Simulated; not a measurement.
Two isomers of C2H8GaNSi: A = `C=[CH][Ga]([NH2])[SiH3]`, B = `[SiH3][CH2][Ga]1[CH2][NH]1`.

Isolated molecules relaxed with PBE0-D4/def2-TZVP; ΔE leaves out vibrations. CCSD(T)/CBS adds triple-zeta CCSD(T) − MP2 to the extrapolated MP2 energy (def2 sets, frozen cores). DFT in def2-TZVPP. B3LYP here is the variant with VWN-RPA as its local correlation; programs differ in this. For Ga outer-core shells are correlated without core-valence functions, which leaves a few kJ/mol of doubt a bond. Scalar relativity is left out up to krypton. Each species was taken in one conformer, which may not be the lowest.

A:

Z-matrix (Å, degrees):
```
Si
Ga 1 2.404
H 1 1.491 2 111.1
H 1 1.491 2 111.6 3 -119.4
H 1 1.490 2 111.7 3 120.1
C 2 1.952 1 124.6 3 68.1
N 2 1.819 1 118.1 3 -111.6
C 6 1.332 2 121.7 1 1.8
H 6 1.090 2 120.8 1 -178.3
H 7 1.006 2 124.0 1 -0.6
H 7 1.006 2 124.3 1 179.5
H 8 1.088 6 122.6 2 179.9
H 8 1.088 6 122.0 2 -0.0
```

B:

```xyz
13

Si    2.1322    0.8209    0.5359
C     0.6782    1.2169   -0.5754
Ga   -0.7069   -0.1367   -0.5086
C    -2.0132   -1.5819   -0.5812
N    -1.9431   -0.7621    0.6489
H     3.2052    1.8424    0.3940
H     2.7022   -0.5068    0.1795
H     1.6937    0.7797    1.9549
H     0.2243    2.1589   -0.2530
H     1.0140    1.3364   -1.6077
H    -2.9248   -1.5001   -1.1779
H    -1.6736   -2.6192   -0.5152
H    -2.3882   -1.0485    1.5057
```

Problem. Which is lower in electronic energy at CCSD(T)/CBS, and by how much? (An estimate is asked.)

Solution. The program gave: A, by 35.0 kcal/mol.

Problem. Give E(B) − E(A) in kcal/mol with ωB97M-V, PBE-D4, B2PLYP, MP2/def2-TZVPP, r2SCAN-D4, B3LYP, CCSD/def2-TZVPP. (Best estimate.)

Solution. Computed: ωB97M-V 34.7, PBE-D4 32.9, B2PLYP 36.0, MP2/def2-TZVPP 32.4, r2SCAN-D4 33.8, B3LYP 37.4, CCSD/def2-TZVPP 36.8. None reverses the order clearly.

Largest T1 diagnostic: 0.015.

In def2-TZVPP, CCSD(T) changes the Hartree–Fock value by −8.5 kcal/mol (the triples alone add −1.1 kcal/mol) and MP2 changes it by −11.8 kcal/mol.

Wall times of runs on species here (13 atoms): PBE-D4/def2-TZVPP single point (2 runs), 2.3 to 3 s each; PBE0-D4/def2-TZVPP single point (2 runs), 1.5 to 3.9 s each; r2SCAN-D4/def2-TZVPP single point (2 runs), 2.1 to 3.3 s each; wB97M-V/def2-TZVPP single point (2 runs), 2.9 to 4.3 s each; CCSD(T)/def2-TZVPP single point (2 runs), 4.4 to 4.9 s each; PBE0-D4/def2-TZVP relaxation (2 runs), 17 to 70 s each. They ran on one NVIDIA H100 GPU, with 2 threads of AMD EPYC 7R13. The hosts and some GPUs were shared, so the times are rough. The program was a development build.
